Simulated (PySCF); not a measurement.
Several orderings of computed values.

All species are isolated and taken at one optimised geometry, non-relativistic unless stated; the electronic structure was computed with PySCF and density fitting.

Dipoles, sizes and rotational constants follow the conformer. The torsions of the flexible species, by atom-mapped SMILES:
- `[CH3:1][O:2][C:3](=[O:4])[C:5]([F:6])([F:7])[F:8]`: C1–O2–C3–O4 0°, O2–C3–C5–F6 -57°
- `[CH3:1][O:2][B:3]([O:4][CH3:5])[c:6]1[cH:7][cH:8][o:9][cH:10]1`: C1–O2–B3–O4 180°, O2–B3–O4–C5 0°, O2–B3–C6–C7 -178°
- `[CH2:1]=[C:2]([CH3:3])[C:4]([SiH3:5])([SiH3:6])[SiH3:7]`: C1–C2–C4–Si5 -151°

(1) Rank by electronic spatial extent ⟨r²⟩ about the centre of nuclear charge, lowest first (CAM-B3LYP/def2-SVPD at PBE0-D3(BJ)/def2-SVP geometries).
A. `C/N=[CH]\[GeH3]`
B. `o1cc(cc1)B(OC)OC`
C. `C=C(C)C([SiH3])([SiH3])[SiH3]`
D. `[C]=C=C=C=C=C=C=C=C=C=[C]` [singlet]
E. `COC(=O)C(F)(F)F`
F. `C[B@@H-]([PH3+])Br`

(2) By how much do the two ends of that ranking differ?

(3) Rank by vertical ionisation energy, highest first (ΔSCF CAM-B3LYP/def2-SVPD at PBE0-D3(BJ)/def2-SVP geometries).
A. `C/N=[CH]\[GeH3]`
B. `C=C(C)C([SiH3])([SiH3])[SiH3]`
C. `COC(=O)C(F)(F)F`
D. `[PH3+][B@@H-](Br)C`

(4) Rank by static isotropic polarisability, lowest first (CAM-B3LYP/def2-SVPD at PBE0-D3(BJ)/def2-SVP geometries).
A. `[C]=C=C=C=C=C=C=C=C=C=[C]` [singlet]
B. `COC(=O)C(F)(F)F`
C. `COB(OC)c1ccoc1`
D. `C/N=[CH]\[GeH3]`
E. `C[B@@H-]([PH3+])Br`

(5) Rank by HOMO–LUMO gap, lowest first (CAM-B3LYP/def2-SVPD at PBE0-D3(BJ)/def2-SVP geometries).
A. `C=C(C)C([SiH3])([SiH3])[SiH3]`
B. `C/N=[CH]\[GeH3]`
C. `COB(OC)c1ccoc1`
D. `[C]=C=C=C=C=C=C=C=C=C=[C]` [singlet]
E. `COC(=O)C(F)(F)F`

(6) By how much do the two ends of that ranking differ?

(7) Rank by dipole moment, highest first (CAM-B3LYP/def2-SVPD at PBE0-D3(BJ)/def2-SVP geometries).
A. `[C]=C=C=C=C=C=C=C=C=C=[C]` [singlet]
B. `C/N=[CH]\[GeH3]`
C. `C[B@@H-]([PH3+])Br`
D. `C=C(C)C([SiH3])([SiH3])[SiH3]`

(8) Rank by HOMO energy, highest first (CAM-B3LYP/def2-SVPD at PBE0-D3(BJ)/def2-SVP geometries).
A. `c1cc(B(OC)OC)co1`
B. `COC(=O)C(F)(F)F`
C. `[SiH3]C([SiH3])(C(C)=C)[SiH3]`
D. `[PH3+][B@H-](C)Br`

Answers

(1) A (591 bohr²), F (796 bohr²), E (889 bohr²), C (1453 bohr²), B (1677 bohr²), D (4079 bohr²).

(2) By 3488 bohr², between `[C]=C=C=C=C=C=C=C=C=C=[C]` [singlet state] and `C/N=[CH]\[GeH3]`.

(3) C (11.72 eV), D (9.51 eV), A (9.06 eV), B (8.87 eV).

(4) B (46.8 au), D (66.3 au), E (79.6 au), C (92.7 au), A (317.9 au).

(5) D (4.05 eV), B (8.52 eV), C (8.89 eV), A (9.19 eV), E (10.82 eV).

(6) By 6.77 eV, between `COC(=O)C(F)(F)F` and `[C]=C=C=C=C=C=C=C=C=C=[C]` [singlet state].

(7) C (5.07 D), B (1.16 D), D (0.81 D), A (0.00 D).

(8) A (-8.02 eV), C (-8.35 eV), D (-8.54 eV), B (-10.69 eV).

Timing: 6 timed runs behind this (TDDFT CAM-B3LYP/def2-SVPD; inputs of 11 to 21 atoms) took 27 s to 5 min of wall time each (median 1.8 min), on one thread of AMD EPYC 7R43 or Arm Neoverse N1 (where recorded). Some hosts were shared with other jobs, which can slow a run.
